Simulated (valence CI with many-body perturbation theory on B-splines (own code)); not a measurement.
**Ac⁶⁶⁺ in brief**

Computed by configuration interaction combined with many-body perturbation theory (CI+MBPT): five valence electrons over a frozen Dirac-Fock core [Ar], a basis of 7 s, 7 p, 8 d, 6 f, 4 g, 1 h functions for each j, with the one-electron correlation potential Σ1 (screened to all orders), the two-electron term Σ2, the three-electron term Σ3, Breit, model QED; selected single and double excitations, second order for the rest (own B-spline code, finite nucleus).

No measured spectrum was set against this ion. As an estimate, large intervals hold to a few tenths of a per cent, small ones and those within an open d or f shell to about a per cent. The list stops below the first excitations out of the core. Only levels of the ground parity were solved; by the run's estimate the other parity begins above the list, which can be wrong where configurations are misplaced.

Levels are named by their leading jj configuration (3d3/2^4 stands for four electrons in 3d with j = 3/2), which in mixed levels can hold well under half, so a name can repeat and another be missing.

Rates and lifetimes use the calculated energies. Strong lines usually hold to 10 to 20 %, long lifetimes can be off by a factor of two.

Task: What is the ground level?

Result: (3d3/2^4 3d5/2) J=5/2, composition 28 % 3d5 2D + 22 % 3d5 4P + 20 % 3d5 2F, g = 1.223.

Task: What is the ionisation energy?

Result: 7597.6 eV; NIST lists 7600 ± 40 eV (theoretical).

Task: How well does LS coupling describe the low levels?

Result: Among the lowest 10 levels the leading LS term, summed over configurations, holds 39 % on average. For single configurations the figures are 39 % in LS and 99 % in jj coupling. Terms mix most in the J = 5/2 level at 0.00 eV, where the leading one holds 28 %.

Timing: the calculation behind this took 90 s of wall time on one thread of Intel Xeon Platinum 8488C (Sapphire Rapids). The host was shared with other jobs.
